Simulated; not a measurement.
Program: an electronic-structure code. Geometries: PBE0-D4/def2-TZVP. ΔE: electronic, gas phase. CCSD(T)/CBS adds triple-zeta CCSD(T) − MP2 to the extrapolated MP2 energy (def2 sets, frozen cores). This one scheme is used for every species. Functionals use def2-TZVPP. For Ge outer-core shells are correlated without core-valence functions, which leaves a few kJ/mol of doubt a bond. Scalar relativity is left out up to krypton. One conformer a species, not always the lowest.

`[OH][GeH]([OH])[CH2]F` + `N#CO` → `N#COCF` + `[OH][GeH2][OH]`  (substitution at a C–Ge bond)

| level | ΔE (kJ/mol) | difference from CCSD(T)/CBS |
| --- | --- | --- |
| r2SCAN-D4 | 30.3 | -4.7 |
| PBE0-D4 | 32.9 | -2.1 |
| ωB97X-V | 28.7 | -6.3 |
| ωB97M-V | 32.3 | -2.7 |
| r2SCAN | 29.8 | -5.2 |
| PBE0 | 31.3 | -3.7 |
| SCS-MP2/def2-TZVPP | 29.4 | -5.6 |
| CCSD/def2-TZVPP | 31.2 | -3.8 |
| MP2/def2-QZVPP | 35.6 | 0.6 |
| MP2/CBS(def2) | 37.6 | 2.6 |
| CCSD(T)/CBS | 35.0 | 0 |

Largest T1 diagnostic among the species: 0.014.

In def2-TZVPP, CCSD(T) changes the Hartree–Fock value by +13.9 kJ/mol (the triples alone add −0.1 kJ/mol) and MP2 changes it by +16.5 kJ/mol.

CCSD(T)/CBS has its own doubt, a few kJ/mol and more with outer-core shells, so smaller differences from it don't rank the levels.

Wall times of runs on species here (4 to 10 atoms): PBE0-D4/def2-TZVPP single point (4 runs), 0.8 to 3.1 s each on 2 to 4 threads; PBE0-D4/def2-TZVP vibrational analysis (2 runs), 22 to 27 s each on 2 threads. They ran on AMD EPYC 7R13 or Arm Neoverse V1 (where recorded). Some hosts were shared, so the times are rough. The program was a development build.
